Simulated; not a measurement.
## Nudged elastic band run: Cl4H5NPTa

The input (input.yaml):

```yaml
crystal:
  periodic: [false, false, false]
  atoms:
    - { symbol: Ta, position_ang: [-0.502451, 0.738058, 0.000915] }
    - { symbol: Cl, position_ang: [1.752094, 1.402219, 0.009687] }
    - { symbol: "N", position_ang: [0.042786, -0.538235, 1.402271] }
    - { symbol: H, position_ang: [-0.597582, -1.197021, 1.8573] }
    - { symbol: H, position_ang: [1.00101, -0.612267, 1.758073] }
    - { symbol: Cl, position_ang: [-0.405518, 0.118878, -2.23662] }
    - { symbol: Cl, position_ang: [-1.232903, 2.841848, 0.640798] }
    - { symbol: Cl, position_ang: [-2.639717, -0.203255, 0.260622] }
    - { symbol: P, position_ang: [1.800333, -3.629436, -1.029666] }
    - { symbol: H, position_ang: [1.133872, -3.040725, 0.105384] }
    - { symbol: H, position_ang: [1.065054, -2.799274, -1.952061] }
    - { symbol: H, position_ang: [2.883421, -2.680391, -0.951803] }
basis:
  gaussian: { orbitals: def2-SVP }
hamiltonian:
  xc: pbe
neb:
  order_check: false
  images: 7
  f_tol: 0.05
  max_iterations: 60
  final_atoms:
    - { symbol: Ta, position_ang: [-0.66455538, -0.21564289, -0.15042861] }
    - { symbol: Cl, position_ang: [3.22193464, -1.4261567, 1.21939503] }
    - { symbol: "N", position_ang: [0.46437128, 0.50881188, 1.23892083] }
    - { symbol: H, position_ang: [0.24825864, 1.30470933, 1.85236389] }
    - { symbol: H, position_ang: [1.39569803, 0.09493499, 1.4520321] }
    - { symbol: Cl, position_ang: [0.36578213, 0.81246524, -2.00662238] }
    - { symbol: Cl, position_ang: [-2.67343547, 0.89524751, -0.481803] }
    - { symbol: Cl, position_ang: [-1.67889344, -1.94826185, 1.08739879] }
    - { symbol: P, position_ang: [0.58449639, -2.1995306, -1.10144193] }
    - { symbol: H, position_ang: [-0.14655311, -3.42398497, -1.02787215] }
    - { symbol: H, position_ang: [0.81190837, -2.1085356, -2.50811906] }
    - { symbol: H, position_ang: [2.37138693, -1.89365733, 0.29107649] }
  initial_path:
    images:
      - { positions_ang: [[-0.502451, 0.738058, 0.000915], [1.752094, 1.402219, 0.009687], [0.042786, -0.538235, 1.402271], [-0.597582, -1.197021, 1.8573], [1.00101, -0.612267, 1.758073], [-0.405518, 0.118878, -2.23662], [-1.232903, 2.841848, 0.640798], [-2.639717, -0.203255, 0.260622], [1.800333, -3.629436, -1.029666], [1.133872, -3.040725, 0.105384], [1.065054, -2.799274, -1.952061], [2.883421, -2.680391, -0.951803]] }
      - { positions_ang: [[-0.37322557, 0.55514091, -0.00297066], [2.02223069, 1.04052541, 0.02541637], [0.01904422, -0.39938885, 1.58778265], [-0.53070662, -1.11279525, 2.06056797], [0.79901232, -0.23427587, 1.98799116], [-0.28147714, 0.08767985, -2.29832036], [-1.21987814, 2.67321726, 0.4650268], [-2.29446517, -0.67992218, 0.18462303], [1.57558046, -3.30830972, -1.09579479], [0.98546022, -3.14919392, -0.04926489], [0.8732131, -2.71038571, -2.10795467], [2.72561063, -2.36189293, -0.89220262]] }
      - { positions_ang: [[-0.24400014, 0.37222381, -0.00685631], [2.29236738, 0.67883182, 0.04114574], [-0.00469756, -0.2605427, 1.77329429], [-0.46383124, -1.0285695, 2.26383595], [0.59701464, 0.14371527, 2.21790933], [-0.15743627, 0.05648171, -2.36002073], [-1.20685329, 2.50458651, 0.2892556], [-1.94921334, -1.15658937, 0.10862407], [1.35082791, -2.98718343, -1.16192358], [0.83704844, -3.25766284, -0.20391377], [0.6813722, -2.62149741, -2.26384835], [2.56780026, -2.04339486, -0.83260224]] }
      - { positions_ang: [[-0.11477471, 0.18930672, -0.01074197], [2.56250408, 0.31713823, 0.05687511], [-0.02843934, -0.12169656, 1.95880594], [-0.39695586, -0.94434375, 2.46710392], [0.39501697, 0.5217064, 2.44782749], [-0.03339541, 0.02528356, -2.42172109], [-1.19382843, 2.33595577, 0.11348439], [-1.60396151, -1.63325655, 0.0326251], [1.12607537, -2.66605715, -1.22805236], [0.68863666, -3.36613176, -0.35856266], [0.48953131, -2.53260912, -2.41974202], [2.40998988, -1.72489679, -0.77300186]] }
      - { positions_ang: [[0.01445072, 0.00638963, -0.01462762], [2.83264077, -0.04455536, 0.07260448], [-0.05218112, 0.01714959, 2.14431759], [-0.33008048, -0.860118, 2.67037189], [0.19301929, 0.89969753, 2.67774566], [0.09064545, -0.00591459, -2.48342145], [-1.18080358, 2.16732502, -0.06228681], [-1.25870968, -2.10992374, -0.04337386], [0.90132283, -2.34493087, -1.29418115], [0.54022488, -3.47460069, -0.51321155], [0.29769041, -2.44372083, -2.5756357], [2.25217951, -1.40639872, -0.71340148]] }
      - { positions_ang: [[-0.15530081, -0.0491185, -0.04857787], [2.92996424, -0.38995569, 0.35930212], [0.07695698, 0.14006516, 1.9179684], [-0.1854957, -0.31891117, 2.46586989], [0.49368897, 0.6985069, 2.37131727], [0.15942962, 0.19868037, -2.36422168], [-1.55396155, 1.84930564, -0.16716585], [-1.36375562, -2.06950826, 0.2393193], [0.82211622, -2.3085808, -1.24599635], [0.36853038, -3.46194676, -0.6418767], [0.4262449, -2.35992452, -2.55875654], [2.28198137, -1.52821337, -0.46228199]] }
      - { positions_ang: [[-0.32505233, -0.10462663, -0.08252812], [3.0272877, -0.73535603, 0.64599976], [0.20609508, 0.26298073, 1.69161921], [-0.04091092, 0.22229567, 2.26136789], [0.79435866, 0.49731626, 2.06488888], [0.22821379, 0.40327533, -2.24502191], [-1.92711952, 1.53128626, -0.2720449], [-1.46880156, -2.02909279, 0.52201247], [0.74290961, -2.27223073, -1.19781154], [0.19683588, -3.44929283, -0.77054185], [0.55479939, -2.27612821, -2.54187738], [2.31178322, -1.65002802, -0.21116249]] }
      - { positions_ang: [[-0.49480386, -0.16013476, -0.11647836], [3.12461117, -1.08075636, 0.93269739], [0.33523318, 0.3858963, 1.46527002], [0.10367386, 0.7635025, 2.05686589], [1.09502834, 0.29612562, 1.75846049], [0.29699796, 0.60787028, -2.12582215], [-2.3002775, 1.21326689, -0.37692395], [-1.5738475, -1.98867732, 0.80470563], [0.663703, -2.23588066, -1.14962673], [0.02514139, -3.4366389, -0.899207], [0.68335388, -2.19233191, -2.52499822], [2.34158507, -1.77184268, 0.039957]] }
      - { positions_ang: [[-0.66455538, -0.21564289, -0.15042861], [3.22193464, -1.4261567, 1.21939503], [0.46437128, 0.50881188, 1.23892083], [0.24825864, 1.30470933, 1.85236389], [1.39569803, 0.09493499, 1.4520321], [0.36578213, 0.81246524, -2.00662238], [-2.67343547, 0.89524751, -0.481803], [-1.67889344, -1.94826185, 1.08739879], [0.58449639, -2.1995306, -1.10144193], [-0.14655311, -3.42398497, -1.02787215], [0.81190837, -2.1085356, -2.50811906], [2.37138693, -1.89365733, 0.29107649]] }
```

Command:

```bash
$ dft run input.yaml --threads 4 --pin off --max-ram 5120MiB --backend cpu --events-out ev --progress --plain --runs-dir out
```

Output, in part (warnings, iteration lines):

```
NEB end point (image 0): max|allowed force component| = 2.795e-2 eV/Å (the criterion of neb.relax_end_points is 1.000e-2)
NEB end point (image 8): max|allowed force component| = 2.891e-2 eV/Å (the criterion of neb.relax_end_points is 1.000e-2)
NEB iter   1: max|band force component| = 8.013e1 eV/Å  barrier→ = 17.0116 eV  barrier← = 16.0981 eV  Δτ_max = 0.2000 Å  (485 SCF iters)
NEB iter   2: max|band force component| = 1.335e1 eV/Å  barrier→ = 4.6017 eV  barrier← = 3.6882 eV  Δτ_max = 0.2000 Å  (293 SCF iters)
NEB iter   3: max|band force component| = 6.839e0 eV/Å  barrier→ = 2.8546 eV  barrier← = 1.9411 eV  Δτ_max = 0.2000 Å  (276 SCF iters)
NEB iter   4: max|band force component| = 3.155e0 eV/Å  barrier→ = 1.8317 eV  barrier← = 0.9182 eV  Δτ_max = 0.2000 Å  (254 SCF iters)
NEB iter   5: max|band force component| = 1.477e0 eV/Å  barrier→ = 1.6078 eV  barrier← = 0.6944 eV  Δτ_max = 0.2000 Å  (259 SCF iters)
NEB iter   6: max|band force component| = 1.398e0 eV/Å  barrier→ = 1.5417 eV  barrier← = 0.6282 eV  Δτ_max = 0.2000 Å  (251 SCF iters)
NEB iter   7: max|band force component| = 1.155e0 eV/Å  barrier→ = 1.5470 eV  barrier← = 0.6335 eV  Δτ_max = 0.1969 Å  (256 SCF iters)
NEB iter   8: max|band force component| = 7.140e-1 eV/Å  barrier→ = 1.4932 eV  barrier← = 0.5797 eV  Δτ_max = 0.2000 Å  (252 SCF iters)
NEB iter   9: max|band force component| = 6.199e-1 eV/Å  barrier→ = 1.4827 eV  barrier← = 0.5693 eV  Δτ_max = 0.1982 Å  (247 SCF iters)
NEB iter  10: max|band force component| = 6.063e-1 eV/Å  barrier→ = 1.4380 eV  barrier← = 0.5245 eV  Δτ_max = 0.2000 Å  (242 SCF iters)
NEB iter  11: max|band force component| = 9.296e-1 eV/Å  barrier→ = 1.3455 eV  barrier← = 0.4320 eV  Δτ_max = 0.1014 Å  (244 SCF iters)
NEB iter  12: max|band force component| = 1.027e0 eV/Å  barrier→ = 1.2745 eV  barrier← = 0.3611 eV  Δτ_max = 0.0508 Å  (239 SCF iters)
NEB iter  13: max|band force component| = 6.709e-1 eV/Å  barrier→ = 1.2162 eV  barrier← = 0.3027 eV  Δτ_max = 0.0508 Å  (229 SCF iters)
NEB iter  14: max|band force component| = 3.556e-1 eV/Å  barrier→ = 1.1717 eV  barrier← = 0.2582 eV  CI = image 6  Δτ_max = 0.0504 Å  (230 SCF iters)
NEB iter  15: max|band force component| = 3.767e-1 eV/Å  barrier→ = 1.1898 eV  barrier← = 0.2764 eV  CI = image 6  Δτ_max = 0.0505 Å  (228 SCF iters)
NEB iter  16: max|band force component| = 4.118e-1 eV/Å  barrier→ = 1.1965 eV  barrier← = 0.2831 eV  CI = image 6  Δτ_max = 0.0507 Å  (231 SCF iters)
NEB iter  17: max|band force component| = 4.545e-1 eV/Å  barrier→ = 1.2108 eV  barrier← = 0.2973 eV  CI = image 6  Δτ_max = 0.1004 Å  (233 SCF iters)
NEB iter  18: max|band force component| = 4.924e-1 eV/Å  barrier→ = 1.2270 eV  barrier← = 0.3135 eV  CI = image 6  Δτ_max = 0.1916 Å  (237 SCF iters)
NEB iter  19: max|band force component| = 5.413e-1 eV/Å  barrier→ = 1.2637 eV  barrier← = 0.3502 eV  CI = image 6  Δτ_max = 0.1682 Å  (258 SCF iters)
NEB iter  20: max|band force component| = 5.631e-1 eV/Å  barrier→ = 1.2783 eV  barrier← = 0.3648 eV  CI = image 6  Δτ_max = 0.2000 Å  (235 SCF iters)
NEB iter  21: max|band force component| = 4.888e-1 eV/Å  barrier→ = 1.2931 eV  barrier← = 0.3796 eV  CI = image 6  Δτ_max = 0.2000 Å  (249 SCF iters)
NEB iter  22: max|band force component| = 5.321e-1 eV/Å  barrier→ = 1.3551 eV  barrier← = 0.4416 eV  CI = image 6  Δτ_max = 0.2000 Å  (259 SCF iters)
NEB iter  23: max|band force component| = 6.912e-1 eV/Å  barrier→ = 1.3965 eV  barrier← = 0.4830 eV  CI = image 6  Δτ_max = 0.1006 Å  (255 SCF iters)
NEB iter  24: max|band force component| = 6.868e-1 eV/Å  barrier→ = 1.3704 eV  barrier← = 0.4569 eV  CI = image 6  Δτ_max = 0.1006 Å  (242 SCF iters)
NEB iter  25: max|band force component| = 6.399e-1 eV/Å  barrier→ = 1.3488 eV  barrier← = 0.4353 eV  CI = image 6  Δτ_max = 0.0501 Å  (246 SCF iters)
NEB iter  26: max|band force component| = 7.374e-1 eV/Å  barrier→ = 1.3281 eV  barrier← = 0.4146 eV  CI = image 6  Δτ_max = 0.1003 Å  (231 SCF iters)
NEB iter  27: max|band force component| = 8.722e-1 eV/Å  barrier→ = 1.2905 eV  barrier← = 0.3771 eV  CI = image 6  Δτ_max = 0.1007 Å  (231 SCF iters)
NEB iter  28: max|band force component| = 1.022e0 eV/Å  barrier→ = 1.2538 eV  barrier← = 0.3403 eV  CI = image 6  Δτ_max = 0.1005 Å  (232 SCF iters)
NEB iter  29: max|band force component| = 1.093e0 eV/Å  barrier→ = 1.2389 eV  barrier← = 0.3254 eV  CI = image 6  Δτ_max = 0.1004 Å  (234 SCF iters)
NEB iter  30: max|band force component| = 1.072e0 eV/Å  barrier→ = 1.2115 eV  barrier← = 0.2981 eV  CI = image 6  Δτ_max = 0.2000 Å  (233 SCF iters)
NEB iter  31: max|band force component| = 1.169e0 eV/Å  barrier→ = 1.1609 eV  barrier← = 0.2474 eV  CI = image 6  Δτ_max = 0.1986 Å  (248 SCF iters)
NEB iter  32: max|band force component| = 9.134e-1 eV/Å  barrier→ = 1.0801 eV  barrier← = 0.1666 eV  CI = image 6  Δτ_max = 0.1560 Å  (241 SCF iters)
NEB iter  33: max|band force component| = 8.121e-1 eV/Å  barrier→ = 1.0389 eV  barrier← = 0.1255 eV  CI = image 7  Δτ_max = 0.1945 Å  (248 SCF iters)
NEB iter  34: max|band force component| = 5.894e-1 eV/Å  barrier→ = 1.0791 eV  barrier← = 0.1657 eV  CI = image 7  Δτ_max = 0.2000 Å  (250 SCF iters)
NEB iter  35: max|band force component| = 8.215e-1 eV/Å  barrier→ = 1.1416 eV  barrier← = 0.2281 eV  CI = image 7  Δτ_max = 0.0996 Å  (246 SCF iters)
NEB iter  36: max|band force component| = 3.927e-1 eV/Å  barrier→ = 1.1555 eV  barrier← = 0.2420 eV  CI = image 7  Δτ_max = 0.1963 Å  (243 SCF iters)
NEB iter  37: max|band force component| = 3.986e-1 eV/Å  barrier→ = 1.1981 eV  barrier← = 0.2846 eV  CI = image 7  Δτ_max = 0.1993 Å  (230 SCF iters)
NEB iter  38: max|band force component| = 4.066e-1 eV/Å  barrier→ = 1.2396 eV  barrier← = 0.3261 eV  CI = image 7  Δτ_max = 0.0946 Å  (227 SCF iters)
NEB iter  39: max|band force component| = 4.057e-1 eV/Å  barrier→ = 1.2499 eV  barrier← = 0.3364 eV  CI = image 7  Δτ_max = 0.1478 Å  (235 SCF iters)
NEB iter  40: max|band force component| = 3.986e-1 eV/Å  barrier→ = 1.2368 eV  barrier← = 0.3233 eV  CI = image 7  Δτ_max = 0.1977 Å  (238 SCF iters)
NEB iter  41: max|band force component| = 4.571e-1 eV/Å  barrier→ = 1.2201 eV  barrier← = 0.3066 eV  CI = image 7  Δτ_max = 0.1021 Å  (234 SCF iters)
NEB iter  42: max|band force component| = 2.261e-1 eV/Å  barrier→ = 1.2087 eV  barrier← = 0.2953 eV  CI = image 7  Δτ_max = 0.1209 Å  (229 SCF iters)
NEB iter  43: max|band force component| = 1.207e-1 eV/Å  barrier→ = 1.2014 eV  barrier← = 0.2879 eV  CI = image 7  Δτ_max = 0.0475 Å  (231 SCF iters)
NEB iter  44: max|band force component| = 6.234e-2 eV/Å  barrier→ = 1.1974 eV  barrier← = 0.2839 eV  CI = image 7  Δτ_max = 0.0554 Å  (230 SCF iters)
NEB iter  45: max|band force component| = 7.569e-2 eV/Å  barrier→ = 1.1953 eV  barrier← = 0.2818 eV  CI = image 7  Δτ_max = 0.0277 Å  (228 SCF iters)
NEB iter  46: max|band force component| = 8.870e-2 eV/Å  barrier→ = 1.1944 eV  barrier← = 0.2809 eV  CI = image 7  Δτ_max = 0.0278 Å  (231 SCF iters)
NEB iter  47: max|band force component| = 9.060e-2 eV/Å  barrier→ = 1.1935 eV  barrier← = 0.2800 eV  CI = image 7  Δτ_max = 0.0278 Å  (228 SCF iters)
NEB iter  48: max|band force component| = 8.437e-2 eV/Å  barrier→ = 1.1929 eV  barrier← = 0.2795 eV  CI = image 7  Δτ_max = 0.0279 Å  (230 SCF iters)
NEB iter  49: max|band force component| = 7.406e-2 eV/Å  barrier→ = 1.1927 eV  barrier← = 0.2792 eV  CI = image 7  Δτ_max = 0.0279 Å  (232 SCF iters)
NEB iter  50: max|band force component| = 7.680e-2 eV/Å  barrier→ = 1.1925 eV  barrier← = 0.2790 eV  CI = image 7  Δτ_max = 0.0278 Å  (233 SCF iters)
NEB iter  51: max|band force component| = 7.792e-2 eV/Å  barrier→ = 1.1923 eV  barrier← = 0.2789 eV  CI = image 7  Δτ_max = 0.0278 Å  (230 SCF iters)
NEB iter  52: max|band force component| = 8.216e-2 eV/Å  barrier→ = 1.1925 eV  barrier← = 0.2790 eV  CI = image 7  Δτ_max = 0.0278 Å  (231 SCF iters)
NEB iter  53: max|band force component| = 9.179e-2 eV/Å  barrier→ = 1.1926 eV  barrier← = 0.2791 eV  CI = image 7  Δτ_max = 0.0278 Å  (233 SCF iters)
NEB iter  54: max|band force component| = 1.253e-1 eV/Å  barrier→ = 1.1927 eV  barrier← = 0.2792 eV  CI = image 7  Δτ_max = 0.0278 Å  (232 SCF iters)
NEB iter  55: max|band force component| = 1.647e-1 eV/Å  barrier→ = 1.1927 eV  barrier← = 0.2792 eV  CI = image 7  Δτ_max = 0.0557 Å  (235 SCF iters)
NEB iter  56: max|band force component| = 2.418e-1 eV/Å  barrier→ = 1.1927 eV  barrier← = 0.2792 eV  CI = image 7  Δτ_max = 0.1110 Å  (232 SCF iters)
NEB iter  57: max|band force component| = 4.290e-1 eV/Å  barrier→ = 1.1927 eV  barrier← = 0.2792 eV  CI = image 7  Δτ_max = 0.2000 Å  (221 SCF iters)
NEB iter  58: max|band force component| = 6.734e-1 eV/Å  barrier→ = 1.1927 eV  barrier← = 0.2792 eV  CI = image 7  Δτ_max = 0.2000 Å  (250 SCF iters)
NEB iter  59: max|band force component| = 8.396e-1 eV/Å  barrier→ = 1.1926 eV  barrier← = 0.2792 eV  CI = image 7  Δτ_max = 0.1980 Å  (246 SCF iters)
NEB iter  60: max|band force component| = 9.310e-1 eV/Å  barrier→ = 1.1926 eV  barrier← = 0.2791 eV  CI = image 7  Δτ_max = 0.1991 Å  (242 SCF iters)
Error: NEB band did not converge after 60 iterations: max|band force component| = 9.31e-1 eV/Å (threshold 5.0e-2); raise `neb.max_iterations` in a new run, which can start from the last band evaluated (`neb.initial_path`, with `crystal.atoms` and `neb.final_atoms` set to its first and last images), …
```

The run ended unconverged. The band didn't meet its force threshold, so its energies are provisional: the largest band force was still 0.93 eV/Å, and over the last iterations the top stayed at 1.19 eV. Neighbouring images lie up to 2.4 Å apart, so the band is torn or far too coarse. Inner images lie below an end point, which means an intermediate or an end that isn't the lowest structure nearby. The orbitals stay closed-shell, which can raise the energy where a bond breaks towards radicals; this wasn't checked here.

Final band (atoms are numbered from 1 in the order of the input):

| image | path coordinate (Å) | energy (kJ/mol) | Ta1–Cl2 (Å) | P9–H12 (Å) | Ta1–P9 (Å) |
| --- | --- | --- | --- | --- | --- |
| 0 | 0.00 | 0.0 | 2.35 | 1.44 | 5.04 |
| 1 | 2.39 | 3.4 | 2.35 | 1.44 | 4.83 |
| 2 | 4.77 | 17.4 | 2.34 | 1.45 | 5.34 |
| 3 | 6.92 | 5.2 | 2.35 | 1.44 | 3.79 |
| 4 | 9.07 | -26.3 | 2.37 | 1.43 | 2.77 |
| 5 | 11.22 | 28.2 | 2.61 | 1.42 | 2.69 |
| 6 | 13.36 | 85.1 | 4.26 | 1.43 | 2.73 |
| 7 | 15.51 | 115.1 | 4.18 | 1.61 | 2.65 |
| 8 | 17.85 | 88.1 | 4.29 | 2.29 | 2.53 |

The run took 21 min on 4 threads of Arm Neoverse V1, with other jobs on the host, peak memory 0.31 GiB.
